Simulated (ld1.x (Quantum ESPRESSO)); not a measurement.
# Logarithmic derivatives: Bi, TM

```json
{
  "Element": "bismuth (Bi)",
  "Generator": "ld1.x (Quantum ESPRESSO) 7.5",
  "Type": "norm-conserving Troullier–Martins (Kleinman–Bylander form)",
  "Functional": "LDA (PZ)",
  "Relativity": "scalar-relativistic",
  "Frozen core": "[Xe] 4f14",
  "Valence charge": "15",
  "Reference configuration": "5d10 6s2 6p3",
  "Partial waves": "6s (bound): rc 1.60 bohr; 6p (bound): rc 2.55 bohr; 5d (bound): rc 1.50 bohr",
  "Local potential": "the d channel",
  "Core correction": "a·sin(br)/r model core, default radius (core density twice the valence density)"
}
```

The phase is arctan(r·u′/u) with u = r·R(r), unwrapped; energies in Ry, scanned from -4 to 5 Ry. A pole is an energy at which the radial function vanishes at the test radius. The pseudo phase is shifted by a multiple of π to meet the all-electron one at the reference energy, and phase errors are pseudo minus all-electron; the curves can meet again beyond the range given. Levels narrower than the energy grid can be missing from the lists of poles. n/a: not evaluated, since a narrow level or a reset projector energy made the automatic matching unsafe.

```
channel  radius (bohr)  reference energy (Ry)  poles, all-electron  poles, pseudo  unbroken range about the reference energy with phases within 0.05 rad  phase error 1 Ry above the reference energy (rad)
      s           2.75                  -1.08                -0.22          -0.22                                                              below 2.2                                             -0.001
      p           2.75                  -0.35                 1.39           1.40                                                                    n/a                                                n/a
      d           2.75                  -2.00          -1.92, 3.96    -1.92, 3.90                                                        the whole range                                             -0.000
```

Note: ghost states, extra bound levels that the all-electron valence spectrum of the same l lacks: s at -94.0 eV, p at -27.6 eV. A true bound ghost makes a file unfit for plane-wave use.

Phases in the d channel:

```tsv
E (Ry)	all-electron	pseudo
-4.00	1.381	1.381
-3.52	1.365	1.365
-3.04	1.342	1.341
-2.56	1.294	1.294
-2.08	0.335	0.333
-1.60	-1.754	-1.754
-1.12	-1.825	-1.825
-0.64	-1.887	-1.888
-0.16	-1.975	-1.976
0.32	-2.135	-2.138
0.80	-2.518	-2.529
1.28	-3.454	-3.478
1.76	-4.173	-4.186
2.24	-4.440	-4.448
2.72	-4.564	-4.570
3.20	-4.638	-4.642
3.68	-4.688	-4.693
4.16	-4.728	-4.734
4.64	-4.764	-4.770
```

Cost: the calculation behind this took 2.3 s of wall time on one thread (processor not recorded).
